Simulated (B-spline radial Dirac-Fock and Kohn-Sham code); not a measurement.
**Auger decay of the 3s hole in Sg⁺**

System: the Sg⁺ ion, configuration [Rn] 5f14 6d3 7s2 (predicted ground configuration).

Input file task.json (cfg lists n, l and occupation; rrms is the nuclear radius in fm):

```json
{"items": [{
  "Z": 106,
  "q": 1,
  "cfg": [[1, 0, 2], [2, 0, 2], [2, 1, 6], [3, 0, 2], [3, 1, 6], [3, 2, 10], [4, 0, 2], [4, 1, 6], [4, 2, 10], [4, 3, 14], [5, 0, 2], [5, 1, 6], [5, 2, 10], [5, 3, 14], [6, 0, 2], [6, 1, 6], [6, 2, 3], [7, 0, 2]],
  "A": 269,
  "rrms": 5.9666,
  "do": ["binding", "quiet", "decay"],
  "holes": ["K", "L1", "L2", "L3", "M1", "M2", "M3", "M4", "M5", "N1", "N2", "N3", "N4", "N5", "N6", "N7"]
}]}
```

Launch: `python xray_run.py task.json out`

Method: independent-particle radiative and Coulomb Auger rates from relativistic LDA hole-state orbitals, with Dirac-Fock energies. Computed with an atomic code on a B-spline grid. Kinetic energies are configuration averages from the vacuum level; the two-hole energies are estimated from single-hole states.

| transition | kinetic energy (eV) | width (meV) | share (%) |
| --- | --- | --- | --- |
| M1-M2O3 | 72.33 | 424 | 2.0 |
| M1-M3N2 | 72.38 | 1020 | 4.8 |
| M1-M4N1 | 570.8 | 575 | 2.7 |
| M1-M3N3 | 613.3 | 421 | 2.0 |
| M1-M5N1 | 913.0 | 755 | 3.5 |
| M1-M3N5 | 1052.1 | 598 | 2.8 |
| M1-M3N6 | 1509.3 | 4190 | 19.7 |
| M1-M3N7 | 1536.7 | 4850 | 22.8 |
| M1-M3O6 | 2301.3 | 477 | 2.2 |
| M1-M3O7 | 2305.4 | 538 | 2.5 |

Coster-Kronig rates are the weakest part of this model and often come out 1.5 to 2.5 times too large. The listed channels hold 65 % of the non-radiative rate. Summed by principal shells, of 21.3 eV in all: MMN 71.7 %, MMO 16.7 %, MNN 6.6 %, MNO 2.4 %, MMP 2.0 %, MNP 0.2 %.
